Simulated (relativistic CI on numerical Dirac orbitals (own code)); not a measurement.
**Radial parameters of Ds⁵⁰⁺**

These numbers are calculated, not measured: Dirac-Coulomb-Breit CI, KLI orbitals optimised for each configuration, a model potential for QED, unscaled Slater integrals (own radial code, finite nucleus).

Slater integrals F^k, G^k are unscaled and averaged over j, outside the closed core [Kr]; ζ comes from projecting the Hamiltonian with its Breit term on Σ l·s of the shell.

- 4d¹⁰4f¹³5s: ζ(4f) = 78396, G^3(4f,5s) = 63325 cm⁻¹; <r>(4f) = 0.2472, <r^2>(4f) = 0.06971, <r>(5s) = 0.4287, <r^2>(5s) = 0.2054 (bohr units).
- 4d¹⁰4f¹²5s²: F^2(4f,4f) = 429790, F^4(4f,4f) = 281120, F^6(4f,4f) = 205900, ζ(4f) = 79362 cm⁻¹; <r>(4f) = 0.246, <r^2>(4f) = 0.06902 (bohr units).
- 4d¹⁰4f¹³5p: ζ(4f) = 78537, F^2(4f,5p) = 176380, G^2(4f,5p) = 52048, G^4(4f,5p) = 49889, ζ(5p) = 1.357e+06 cm⁻¹; <r>(4f) = 0.2471, <r^2>(4f) = 0.06964, <r>(5p) = 0.4668, <r^2>(5p) = 0.245 (bohr units).

Averages of the first 10 configurations, taken without configuration mixing, which lowers the lowest level and can move excited configurations by several eV; other configurations of the list can lie among them:

| Configuration | Parity | States | Average energy above the lowest level (eV) |
| --- | --- | --- | --- |
| 4d¹⁰4f¹⁴ | even | 1 | 0.1 |
| 4d¹⁰4f¹³5s | odd | 28 | 399.1 |
| 4d¹⁰4f¹²5s² | even | 91 | 814.7 |
| 4d¹⁰4f¹³5p | even | 84 | 676.8 |
| 4d¹⁰4f¹²5s5p | odd | 1092 | 1088.1 |
| 4d⁹4f¹⁴5s | even | 20 | 941.7 |
| 4d¹⁰4f¹³5d | odd | 140 | 951.9 |
| 4d⁹4f¹³5s² | odd | 140 | 1353.3 |
| 4d¹⁰4f¹²5s5d | even | 1820 | 1367.2 |
| 4d¹⁰4f¹²5p² | even | 1365 | 1371.2 |

The calculation behind this took 1.1 s of wall time on one thread (processor not recorded).
